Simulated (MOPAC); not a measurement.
MOPAC input (AM1):

```
AM1 FORCE THERMO(298,298) PRECISE LET UHF MS=0.5 GEO-OK AUX(PRECISION=9) THREADS=1
FSr

Sr    0.00000000 1    0.00000000 1   -0.33306526 1
F     0.00000000 1    0.00000000 1    1.62768215 1
```

Output:

```
 *******************************************************************************
 **                                                                           **
 **                              MOPAC v23.2.5                                **
 **                                                                           **
 *******************************************************************************
 ** MOPAC's Digital Object Identifier: https://doi.org/10.5281/zenodo.6511958 **
 **                                                                           **
 ** Please cite the open-source release paper for use of this MOPAC version:  **
 ** J. E. Moussa and J. J. P. Stewart (2026)                                  **
 ** MOPAC: An open-source semiempirical molecular orbital program             **
 ** J. Open Source Softw., 11(119), 8025, https://doi.org/10.21105/joss.08025 **
 *******************************************************************************

                              AM1 CALCULATION RESULTS

 *******************************************************************************
 *  AM1        - The AM1 Hamiltonian to be used
 *  GEO-OK     - OVERRIDE INTERATOMIC DISTANCE AND OTHER SAFETY CHECKS
 *  UHF        - UNRESTRICTED HARTREE-FOCK CALCULATION
 *  MS=        - IN MECI, MAGNETIC COMPONENT OF SPIN =  0.5
 *  LET        - OVERRIDE SOME SAFETY CHECKS
 *  PRECISE    - TIGHTER CRITERIA TO BE USED
 *  FORCE      - FORCE CALCULATION SPECIFIED
 *  AUX        - OUTPUT AUXILIARY INFORMATION
 *  THERMO     - THERMODYNAMIC QUANTITIES TO BE CALCULATED
 *******************************************************************************
AM1 FORCE THERMO(298,298) PRECISE LET UHF MS=0.5 GEO-OK AUX(PRECISION=9) THREADS=1
 FSr

   ATOM   CHEMICAL          X               Y               Z
  NUMBER   SYMBOL      (ANGSTROMS)     (ANGSTROMS)     (ANGSTROMS)

     1      Sr          0.00000000  *   0.00000000  *  -0.33306526  *
     2       F          0.00000000  *   0.00000000  *   1.62768215  *

          CARTESIAN COORDINATES

    NO.       ATOM           X           Y           Z

     1        Sr          0.0000      0.0000     -0.3331
     2         F          0.0000      0.0000      1.6277

  F: (AM1): M.J.S. DEWAR AND E. G. ZOEBISCH, THEOCHEM, 180, 1 (1988).
 Sr: (AM1): J. J. P. STEWART, J. MOL. MOD., 10, 155-164 (2004)

           Empirical Formula: Sr F  =     2 atoms

      MOLECULAR POINT GROUP   :   C*v

          UHF CALCULATION, NO. OF ALPHA ELECTRONS =    5
                           NO. OF BETA  ELECTRONS =    4

          HEAT OF FORMATION =     -70.327925 KCALS/MOLE

          CARTESIAN COORDINATE DERIVATIVES

   NUMBER  ATOM         X            Y            Z

     1      Sr     -0.001684     0.000000     0.000000
     2       F      0.001684     0.000000     0.000000

 DIPOLE           X         Y         Z       TOTAL
 POINT-CHG.    -4.737     0.000     0.000     4.737
 HYBRID         2.586     0.000    -0.000     2.586
 SUM           -2.151     0.000     0.000     2.151

          GRADIENT NORM =   0.00238

          MOLECULAR WEIGHT =  106.62

          ROTATIONAL CONSTANTS IN CM(-1)

          A =    0.00000000   B =    0.28084396   C =    0.28084396

           PRINCIPAL MOMENTS OF INERTIA IN UNITS OF 10**(-40)*GRAM-CM**2

          A =        0.0000   B =       99.6737   C =       99.6737

          ORIENTATION OF MOLECULE IN FORCE CALCULATION

    NO.       ATOM         X         Y         Z

     1         Sr      -0.3494    0.0000    0.0000
     2          F       1.6114    0.0000   -0.0000

    FIRST DERIVATIVES WILL BE USED IN THE CALCULATION OF SECOND DERIVATIVES

    FOR POINT-GROUP C*v  THERE ARE  84 UNIQUE SYMMETRY FUNCTIONS.

(To convert to Hartree/Bohr^2, multiply by (10^(-21) x N x a0^2)/(4.184 x 627.51) =  0.0642)

           FORCE MATRIX IN MILLIDYNES/ANGSTROM

                 Sr  1       F  2
 ------------------------------
    Sr    1   3.218498
     F    2   3.218493   3.218488

          HEAT OF FORMATION =     -70.327925 KCALS/MOLE

          ZERO POINT ENERGY       0.846 KCAL/MOL

           NORMAL COORDINATE ANALYSIS (Total motion = 1 Angstrom)

   Root No.       1

                 1 Sig

                 591.5

           1   -0.1782
           2   -0.0000
           3    0.0000
           4    0.8218
           5    0.0000
           6   -0.0000

           MASS-WEIGHTED COORDINATE ANALYSIS (NORMAL COORDINATES)

   Root No.       1

                 1 Sig

                 591.5

           1   -0.4221
           2   -0.0000
           3    0.0000
           4    0.9065
           5    0.0000
           6   -0.0000

          DESCRIPTION OF VIBRATIONS

 VIBRATION          1    1Sig        ATOM PAIR     ENERGY CONTRIBUTION    RADIAL
 FREQUENCY           591.50         Sr1 -- F 2        +100.0% (100.0%)    100.0%
 TRANSITION DIPOLE   2.6778
 TRAVEL (Ang.)       0.0854
 REDUCED MASS       15.6131
 EFFECTIVE MASS     27.5625
 FORCE CONSTANT      3.2185

      SYMMETRY NUMBER FOR POINT-GROUP C*v =  1

          SYSTEM IS A GROUND STATE

 FSr

          MOLECULE IS LINEAR

          THERE ARE  1 GENUINE VIBRATIONS IN THIS SYSTEM
          THIS THERMODYNAMICS CALCULATION IS LIMITED TO
          MOLECULES WHICH HAVE NO INTERNAL ROTATIONS

                    CALCULATED THERMODYNAMIC PROPERTIES
                                          *
   TEMP. (K)   PARTITION FUNCTION   H.O.F.    ENTHALPY  HEAT CAPACITY ENTROPY
                                   KCAL/MOL   CAL/MOLE    CAL/K/MOL  CAL/K/MOL

 298.00  VIB.     0.1061D+01                   103.1902     1.0492     0.4640
         ROT.     0.7375D+03                   592.1869     1.9872    15.1092
         INT.     0.7825D+03                   695.3770     3.0365    15.5732
         TRA.     0.1064D+28                  1480.4672     4.9680    39.9068
         TOT.                      -70.328    2175.8442     8.0045    55.4800

   *: NOTE: HEATS OF FORMATION ARE RELATIVE TO THE
            ELEMENTS IN THEIR STANDARD STATE AT 298K
              (=  Standard Enthalpy of Formation).

            Hvib:  Zero-point energy is not included.
                   frequencies of less than zero cm-1 are not included.
            Hrot = (3/2)RT
            Htra = (3/2)RT + pV = (5/2)RT

            Heat capacity is Cp, not Cv

          For more information, see: HTTP://OpenMOPAC.net/Manual/thermochemistry.html

           FORCE CONSTANT IN CARTESIAN COORDINATES (Millidynes/A)

    ATOM   CHEMICAL       X               Y               Z
   NUMBER   SYMBOL  FORCE CONSTANT  FORCE CONSTANT  FORCE CONSTANT

      1      Sr        3.218493        0.000341        0.000341
      2       F        3.218493        0.000341        0.000341

 **********************
 *                    *
 * JOB ENDED NORMALLY *
 *                    *
 **********************

 == MOPAC DONE ==
```
